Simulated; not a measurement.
An input meant for C₁₀H₁₆N₂NiO₂⁺, that is cis-Ni(acnac)2 with one electron fewer (charge 1, doublet).

```yaml
crystal:
  periodic: [false, false, false]
  atoms:
    - {symbol: Ni, position_ang: [0.035670, -0.035824, -0.001725]}
    - {symbol: O, position_ang: [1.901868, -0.148476, -0.007052]}
    - {symbol: C, position_ang: [2.751536, 0.816037, -0.008334]}
    - {symbol: C, position_ang: [4.198542, 0.378032, -0.013576]}
    - {symbol: C, position_ang: [2.418839, 2.181372, -0.005224]}
    - {symbol: C, position_ang: [1.078887, 2.633757, -0.000812]}
    - {symbol: C, position_ang: [0.793016, 4.119987, 0.002157]}
    - {symbol: N, position_ang: [0.043292, 1.799411, 0.000347]}
    - {symbol: H, position_ang: [4.899670, 1.232913, -0.015483]}
    - {symbol: H, position_ang: [4.397568, -0.256380, 0.874485]}
    - {symbol: H, position_ang: [4.391374, -0.255311, -0.903753]}
    - {symbol: H, position_ang: [3.225246, 2.925665, -0.006233]}
    - {symbol: H, position_ang: [1.723833, 4.715661, 0.008028]}
    - {symbol: H, position_ang: [0.196375, 4.404056, 0.894585]}
    - {symbol: H, position_ang: [0.204711, 4.409007, -0.894248]}
    - {symbol: H, position_ang: [-0.860643, 2.289086, 0.003988]}
    - {symbol: O, position_ang: [0.139082, -1.902576, -0.000246]}
    - {symbol: C, position_ang: [-0.829635, -2.747451, 0.000707]}
    - {symbol: C, position_ang: [-0.398832, -4.196619, 0.008258]}
    - {symbol: C, position_ang: [-2.193305, -2.407984, 0.001764]}
    - {symbol: C, position_ang: [-2.639048, -1.065797, 0.001965]}
    - {symbol: C, position_ang: [-4.123845, -0.772601, 0.005029]}
    - {symbol: N, position_ang: [-1.799584, -0.034350, -0.000047]}
    - {symbol: H, position_ang: [-1.256950, -4.893503, -0.011836]}
    - {symbol: H, position_ang: [0.254525, -4.393718, -0.866185]}
    - {symbol: H, position_ang: [0.213237, -4.397665, 0.911610]}
    - {symbol: H, position_ang: [-2.941585, -3.210695, 0.002892]}
    - {symbol: H, position_ang: [-4.724082, -1.700082, -0.023114]}
    - {symbol: H, position_ang: [-4.405086, -0.152857, -0.872365]}
    - {symbol: H, position_ang: [-4.409881, -0.205096, 0.915744]}
    - {symbol: H, position_ang: [-2.284785, 0.872000, -0.001296]}
basis:
  gaussian: {orbitals: "6-31G*"}
total_charge: 1
magnetization: {spin_polarized: true, initial_magnetization: 1}
hamiltonian: {xc: {name: r2SCAN}, dispersion: d3bjatm}
charge: 1
```

```sh
$ dft run in.yaml --threads 2 --pin off --events-out ev --progress --plain --max-ram 32768MiB --backend cuda --devices 0, --max-vram 18GiB
```

Question: Predict how the program answers.

Answer: The program refused the input. The input holds a key that doesn't belong there (the charge goes under total_charge).
```
Error: YAML parse error: error: line 40 column 1: unknown field `charge`, expected one of crystal, accuracy, basis, kpoints, hamiltonian, magnetization, projection, total_charge, correlation, batch, efield, external_charges, scf, relax, neb, saddle, md, ramp, phonons, dielectric, real_time, elastic, magnetic_configurations, gw, evaluate, workflow, output, checkpoint, execution
38 | magnetization: {spin_polarized: true, initial_magnetization: 1}
39 | hamiltonian: {xc: {name: r2SCAN}, dispersion: d3bjatm}
40 | charge: 1
```

Time and hardware: the run behind this (31 atoms in its input) lasted 0.05 s of wall time on one NVIDIA H100 GPU, with 2 threads of AMD EPYC 7R13. The host and GPU were shared with other jobs. The program was a development build.
